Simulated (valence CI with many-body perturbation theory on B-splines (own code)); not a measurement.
The numbers below are computed, except where a source is named.
# Basis-set convergence for Es XXXV

Level of theory: configuration interaction combined with many-body perturbation theory (CI+MBPT): five valence electrons over a frozen Dirac-Fock core [Kr] 4d10 4f14, radial functions for each j: 9 s, 9 p, 8 d, 6 f, 3 g, 1 h, with the one-electron correlation potential Σ1 (screened to all orders), the two-electron term Σ2, the three-electron term Σ3, Breit, model QED; selected single and double excitations, second order for the rest, scaled by the run's own slope (own B-spline code, finite nucleus).

The last digits are not significant, and no measured levels were compared; by estimate large intervals hold to a few tenths of a per cent, small ones and those within an open d or f shell to about a per cent. The list stops below the first excitations out of the core.

The reference run has the lowest level (5s^2 5p1/2^2 5p3/2) J=3/2 and an ionisation energy of 1169.76 eV. Its largest variational space holds 20000 state functions.

Levels are named by their leading jj configuration (3d3/2^4 stands for four electrons in 3d with j = 3/2), which in mixed levels can hold well under half, so a name can repeat and another be missing.

Changed runs:
A. basis 6 s, 6 p, 5 d, 3 f, 1 g
B. basis 5 s, 5 p, 4 d, 2 f

Excitation energies of the reference run in cm⁻¹, and shifts in cm⁻¹:

```json
{"Level": "(5s^2 5p1/2 5p3/2^2) J=3/2", "Reference": "885935", "A": "-186", "B": "-509"}
{"Level": "(5s^2 5p1/2 5p3/2^2) J=5/2", "Reference": "915970", "A": "-69", "B": "-46"}
{"Level": "(5s^2 5p1/2 5p3/2^2) J=1/2", "Reference": "955172", "A": "+2.8", "B": "+210"}
{"Level": "(5s^2 5p1/2^2 5d3/2) J=3/2", "Reference": "1020550", "A": "+79", "B": "+560"}
{"Level": "(5s^2 5p1/2^2 5d5/2) J=5/2", "Reference": "1221280", "A": "+108", "B": "+737"}
{"Level": "(5s 5p1/2^2 5p3/2^2) J=5/2", "Reference": "1550280", "A": "-185", "B": "-295"}
{"Level": "(5s 5p1/2^2 5p3/2^2) J=1/2", "Reference": "1633640", "A": "-41", "B": "+192"}
{"Level": "(5s 5p1/2^2 5p3/2^2) J=3/2", "Reference": "1641330", "A": "-52", "B": "+105"}
{"Level": "(5s^2 5p3/2^3) J=3/2", "Reference": "1847010", "A": "-154", "B": "-192"}
{"Level": "Ionisation energy (eV)", "Reference": "1169.76", "A": "-0.05", "B": "-0.16"}
```

Time and hardware: 3 timed runs behind this took 83 s to 2.1 min of wall time each, on one thread of Arm Neoverse V1. The hosts were shared, so the times are rough.
